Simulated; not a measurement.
Reactions of CH$_{5}$BFNS (`CNB(F)S`).

Isolated molecules relaxed with PBE0-D4/def2-TZVP; ΔE leaves out vibrations. CBS: MP2 limit from def2 TZ/QZ plus the TZ coupled-cluster correction, frozen cores. This one scheme is used for every species. DFT in def2-TZVPP. No spin–orbit coupling; open shells (•) take unrestricted orbitals. Elements past krypton have def2 core potentials. For Br, In outer-core shells are correlated without core-valence functions, which leaves a few kJ/mol of doubt a bond. Scalar relativity is left out up to krypton. One conformer a species, not always the lowest.

```
                                                          reaction  CCSD(T)/CBS(def2) (eV)
                                `CNB(F)S` + CH₃OH → `FBS` + `CNCO`                       ?
                                   `CNB(F)S` → `F[B]S`• + `C[NH]`•                    5.73
                                         `CNB(F)S` → `FBS` + `C=N`                       ?
`CNB(F)S` + `[OH][In]([Cl])[Br]` → `C[O][In]([Cl])[Br]` + `NB(F)S`                       ?
                               `CNB(F)S` + NH₃ → `NB(F)S` + CH₃NH₂                    0.12
                             `CNB(F)S` + `C=O` → `CNB(S)C=O` + H–F                    1.11
                                     `CNB(F)S` + H₂ → `CNBS` + H–F                    1.01
                         `CNB(F)S` + `CNC` → `CN(C)B(F)S` + CH₃NH₂                   -0.06
                           `CNB(F)S` + SiH₄ → `CNB(F)[SiH3]` + H₂S                    0.80
```

**Question.** Fill in the missing values. (An estimate is asked.)

**Answer.** The calculation gave: `CNB(F)S` + CH₃OH → `FBS` + `CNCO`: +1.53 eV; `CNB(F)S` → `FBS` + `C=N`: +2.47 eV; `CNB(F)S` + `[OH][In]([Cl])[Br]` → `C[O][In]([Cl])[Br]` + `NB(F)S`: +0.29 eV.

Largest T1 diagnostic: 0.017, for `F[B]S`•.

Wall times of runs on species here (2 to 13 atoms): PBE0-D4/def2-TZVPP single point (22 runs), 0.05 to 8 s each on 2 to 4 threads, plus one NVIDIA H100 GPU for one of the runs; PBE0-D4/def2-TZVP vibrational analysis (17 runs), 0.15 s to 2.4 min each on 2 to 4 threads, plus one NVIDIA H100 GPU for one of the runs. They ran on various AMD EPYC, Arm Neoverse and Intel Xeon processors (where recorded). Some hosts and some GPUs were shared, so the times are rough. The program was a development build.
